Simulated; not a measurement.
`BN([SiH3])[SiH2]Cl` + `C=N` → `C=N[SiH2]Cl` + `BN[SiH3]` at 500 K and 1 bar (ligand exchange at the Si–N bond).

Computed with an electronic-structure code on PBE0-D4/def2-TZVP structures; ΔE is electronic, products minus reactants. CCSD(T)/CBS adds triple-zeta CCSD(T) − MP2 to the extrapolated MP2 energy (def2 sets, frozen cores). This one scheme is used for every species. One conformer a species, not always the lowest.

```json
{"species": "`BN([SiH3])[SiH2]Cl`", "CCSD(T)/CBS energy (Eh)": "-1121.76437", "H − E (kJ/mol)": "245.6", "S (J/(mol·K))": "455.4"}
{"species": "`C=N`", "CCSD(T)/CBS energy (Eh)": "-94.52360", "H − E (kJ/mol)": "124.2", "S (J/(mol·K))": "249.5"}
{"species": "`C=N[SiH2]Cl`", "CCSD(T)/CBS energy (Eh)": "-844.05696", "H − E (kJ/mol)": "167.3", "S (J/(mol·K))": "362.6"}
{"species": "`BN[SiH3]`", "CCSD(T)/CBS energy (Eh)": "-372.22946", "H − E (kJ/mol)": "202.1", "S (J/(mol·K))": "342.4"}
```

H − E and S are ideal-gas, rigid-rotor, harmonic terms from PBE0-D4/def2-TZVP, for one conformer and one mirror image of each species. 1 Eh = 2625.50 kJ/mol, R = 8.31446 J/(mol·K).

By hand: ΔE, ΔH, ΔS and ΔG.

ΔE = (-844.05696) + (-372.22946) − (-1121.76437) − (-94.52360) = 0.00155 Eh = 4.1 kJ/mol. Δ(H − E) = 167.3 + 202.1 − 245.6 − 124.2 = -0.4, so ΔH = 3.7 kJ/mol. ΔS = 362.6 + 342.4 − 455.4 − 249.5 = 0.1 J/(mol·K). ΔG = 3.7 − 500 × (0.1)/1000 = 3.7 kJ/mol.

By hand: the equilibrium constant, and the temperature at which ΔG would vanish if ΔH and ΔS stayed fixed.

log₁₀ K = −ΔG/(RT ln 10) = -0.4. ΔG = 0 at ΔH/ΔS = 37000 K, far beyond where these terms or the molecules hold.

The number of gas molecules stays the same, so ΔS is small and ΔH decides. The sign of ΔG lies within the doubt. A doubt of 5 kJ/mol in ΔE shifts log₁₀ K by 0.5 here. Other conformers and mirror images would add mixing entropy, several J/(mol·K) or more a flexible species. Modes under 60 cm⁻¹, often nearly free rotors, make the harmonic entropy too high. These are equilibria of isolated gas molecules and say nothing of rates. Largest T1 diagnostic: 0.012 (customary marks: 0.02 for closed shells, 0.045 for open ones).

Wall times of runs on species here (5 to 12 atoms): PBE0-D4/def2-TZVP relaxation (4 runs), 8.5 to 76 s each; PBE0-D4/def2-TZVP vibrational analysis (4 runs), 11 s to 2.8 min each. They ran on 2 to 4 threads of Arm Neoverse V1 or Arm Neoverse V2 (where recorded). Some hosts were shared with other jobs. The program was a development build.
